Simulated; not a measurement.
`CNB[SiH2]C` + `BN` → `BNBNC` + `C[SiH3]`  (cleavage of the B–Si bond)

Calculated with an electronic-structure code (gas phase, PBE0-D4/def2-TZVP geometries, no zero-point term in ΔE). CCSD(T)/CBS is the MP2 limit (def2-TZVPP, def2-QZVPP) plus CCSD(T) − MP2 in def2-TZVPP, frozen cores. This one scheme is used for every species. Functionals use def2-TZVPP. One conformer a species, not always the lowest.

```
         level  ΔE (kJ/mol)
       PBE0-D4        -70.9
MP2/def2-TZVPP        -81.8
```

Task: What does CCSD(T)/CBS give? (Estimate.)

Result: The calculation gave: -77.2 kJ/mol. The listed levels differ from it by 6.3, -4.6 kJ/mol.

Task: What do rigid-rotor, harmonic-oscillator terms from PBE0-D4/def2-TZVP frequencies (298.15 K, 1 bar) make of the CCSD(T)/CBS value? (Estimate.)

Result: the program gave: ΔZPE = -3.0 kJ/mol, ΔH = -82.1 kJ/mol, ΔS = -13 J/(mol·K), ΔG = -78.2 kJ/mol.

Largest T1 diagnostic among the species: 0.013.

At CCSD(T), def2-SVP lies −7.7 kJ/mol from the extrapolated value and def2-TZVPP −0.2 kJ/mol. From PBE to PBE0 (25 % exact exchange), in def2-TZVPP and without D4, ΔE moves by −5.6 kJ/mol. Leaving LDA and LC-ωPBE aside and taking each functional with its dispersion term where it has one, the values, not all of them listed here, spread over 19.6 kJ/mol, from BHLYP-D4 to PBE-D4. LDA lies −7.6 kJ/mol from PBE without D4.

CCSD(T)/CBS has its own doubt, a few kJ/mol and more with outer-core shells, so smaller differences from it don't rank the levels.

Wall times of runs on species here (6 to 15 atoms): BHLYP-D4/def2-TZVPP single point (4 runs), 0.6 to 3 s each; PBE0-D4/def2-TZVP vibrational analysis (4 runs), 9 s to 2.9 min each. They ran on 2 to 4 threads of various Arm Neoverse and Intel Xeon processors (where recorded). Some hosts were shared with other jobs. The program was a development build.
